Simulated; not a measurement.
Start from `CC[O][InH2]` and change one atom or group to get `CCOBO`.

PBE0-D4/def2-TZVP geometries, multiplicity 1. Each molecule was computed in one conformer, which needn't be the lowest.

Elements past krypton have def2 core potentials.

```
                                        property  `CC[O][InH2]`
             HOMO–LUMO gap (PBE/def2-TZVPP) / eV           3.71
size of the dipole moment (B3LYP/def2-TZVPP) / D           1.44
           LUMO energy (ωB97M-V/def2-TZVPP) / eV          -0.06
            HOMO–LUMO gap (PBE0/def2-TZVPP) / eV           5.76
               LUMO energy (PBE/def2-TZVPP) / eV          -2.15
             HOMO energy (B3LYP/def2-TZVPP) / eV          -7.03
```

Problem. What does the change do to each property? (Best estimate.)

Solution. The calculation gave: 
```json
{"property": "HOMO–LUMO gap (PBE/def2-TZVPP) / eV", "`CCOBO`": "6.97", "shift": "3.26"}
{"property": "size of the dipole moment (B3LYP/def2-TZVPP) / D", "`CCOBO`": "1.94", "shift": "0.50"}
{"property": "LUMO energy (ωB97M-V/def2-TZVPP) / eV", "`CCOBO`": "2.54", "shift": "2.60"}
{"property": "HOMO–LUMO gap (PBE0/def2-TZVPP) / eV", "`CCOBO`": "9.47", "shift": "3.71"}
{"property": "LUMO energy (PBE/def2-TZVPP) / eV", "`CCOBO`": "-0.06", "shift": "2.09"}
{"property": "HOMO energy (B3LYP/def2-TZVPP) / eV", "`CCOBO`": "-8.32", "shift": "-1.29"}
```

With PBE0 the HOMO falls by 1.34 eV and the LUMO rises by 2.36 eV, so the gap widens by about 3.70 eV. PBE moves the HOMO by -1.16 eV and ωB97M-V by -1.36 eV. Dipoles are sizes alone; their direction can turn.

B3LYP here is the variant with VWN-RPA as its local correlation; programs differ in this.

Positive LUMOs are unbound, so they and the gaps depend on the basis.

Wall-clock times of runs on species here (11 to 12 atoms): PBE0-D4/def2-TZVPP single point (2 runs), 2.4 to 4.4 s each on 2 to 4 threads; B97M-V/def2-TZVPP single point, 12 s on 2 threads; wB97M-V/def2-TZVPP single point (2 runs), 10 to 17 s each on 2 to 4 threads; PBE0-D4/def2-TZVP relaxation (2 runs), 19 to 29 s each on 2 to 4 threads; PBE0-D4/def2-TZVP vibrational analysis, 5.3 min on 2 threads. The processor was Arm Neoverse V1 (where recorded). Some hosts were shared with other jobs. The program was a development build.
